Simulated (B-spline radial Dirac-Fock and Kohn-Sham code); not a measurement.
# Magnetic form factor of the 4d shell of Lr⁶⁵⁺

System: lawrencium as Lr⁶⁵⁺, configuration [Kr] 4d2.

Method: Dirac-Fock orbitals of the configuration average with a finite nucleus. Computed with a radial B-spline solver. ⟨j_K⟩ is the integral of the 4d radial density with the spherical Bessel function j_K(4πsr), s = sin θ/λ.

```tsv
s (Å⁻¹)	⟨j0⟩	⟨j2⟩	⟨j4⟩
0	1.0000	0.0000	0.0000
0.05	0.9986	0.0006	0.0000
0.1	0.9943	0.0023	0.0000
0.15	0.9872	0.0051	0.0000
0.2	0.9774	0.0090	0.0000
0.25	0.9648	0.0140	0.0001
0.3	0.9497	0.0199	0.0001
0.35	0.9321	0.0268	0.0003
0.4	0.9121	0.0346	0.0004
0.45	0.8899	0.0431	0.0007
0.5	0.8657	0.0523	0.0011
0.6	0.8117	0.0724	0.0021
0.7	0.7517	0.0941	0.0038
0.8	0.6872	0.1165	0.0062
0.9	0.6199	0.1388	0.0094
1	0.5513	0.1602	0.0135
1.1	0.4830	0.1798	0.0187
1.2	0.4164	0.1972	0.0247
1.4	0.2932	0.2230	0.0395
1.6	0.1890	0.2350	0.0570
```

Radial moments of the shell: ⟨r²⟩ = 0.07756, ⟨r⁴⟩ = 0.008753, ⟨r⁶⟩ = 0.001283 in powers of bohr.
